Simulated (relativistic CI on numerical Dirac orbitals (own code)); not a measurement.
Radial Dirac CI calculation of Bi XXXVI.

Command:

```sh
python run_levels.py task.json out
```

Input:

```
atom Bi  Z=83  charge=35  electrons=48
nucleus A=209  rms_radius_fm=5.5211
hamiltonian dirac-coulomb  breit=on  qed=on  c_scale=1
orbitals kli  potential=per-configuration
slater_scale 1.2
correlation none
mixing on
grid step=0.0125 r_max=5.6
scf mixing=0.9 start=green max_iterations=150 tolerance=2e-08 node_fill=0.05
configurations
  [Kr] 4d10 4f2
  [Kr] 4d10 4f 5s
end
```

Output:

```
SCF 1: [Kr] 4d10 4f2
 iter      energy (Ha)   residual   last orbital (Ha)
    1    -20602.790842   7.57e+00    -97.33524
    2    -20891.464257   1.09e+00    -49.78131
    3    -20898.558567   1.03e-01    -52.28934
    4    -20898.596456   7.24e-03    -51.61355
    5    -20898.596980   2.66e-04    -51.65864
    6    -20898.596995   1.75e-05    -51.66043
    7    -20898.596995   2.06e-07    -51.66033
    8    -20898.596995   5.82e-09    -51.66033
SCF 2: [Kr] 4d10 4f 5s
 iter      energy (Ha)   residual   last orbital (Ha)
    1    -20605.497332   7.53e+00    -63.39592
    2    -20883.001371   1.05e+00    -42.09818
    3    -20889.223578   9.19e-02    -42.68167
    4    -20889.252303   6.21e-03    -42.37280
    5    -20889.252562   2.59e-04    -42.38993
    6    -20889.252570   1.10e-05    -42.39045
    7    -20889.252570   8.24e-08    -42.39042
    8    -20889.252570   3.11e-09    -42.39042
orbital energies (Ha): 3d5/2 -144.3323  4s -79.7719  4p1/2 -75.1731  4p3/2 -69.6503  4d3/2 -62.2333  4d5/2 -61.1117  4f5/2 -51.9745  4f7/2 -51.6603
configuration averages (Ha): Dirac-Coulomb, Breit, QED
  4f2                         -20898.596995   25.639910   17.829496
  4f 5s                       -20889.252570   25.670314   17.859200
levels: no., configuration, term, J, E (cm-1), weight
   1 4f2                    3H   4                0.0  0.85
   2 4f2                    3F   2            33901.5  0.83
   3 4f2                    3H   5            58006.9  1.00
   4 4f2                    1G   4            77942.4  0.47
   5 4f2                    3F   3            80141.9  1.00
   6 4f2                    3H   6           102681.9  0.86
   7 4f2                    3P   0           127460.5  0.88
   8 4f2                    1D   2           133732.8  0.47
   9 4f2                    3F   4           143852.1  0.58
  10 4f2                    3P   1           159229.6  1.00
  11 4f2                    1I   6           166910.3  0.86
  12 4f2                    3P   2           205781.7  0.60
  13 4f2                    1S   0           319224.7  0.88
  14 4f 5s                  3F*  2          2128494.0  1.00
lowest total energy -20855.602819 Ha
end: converged
```

Against the reference input this run has: SCF mixing 0.9, Slater scale 1.2. The reference run ends at -20855.577554 Ha with Breit and QED terms.

Run time about 0.1 s of CPU on one thread of Neoverse-V2 (shared host).
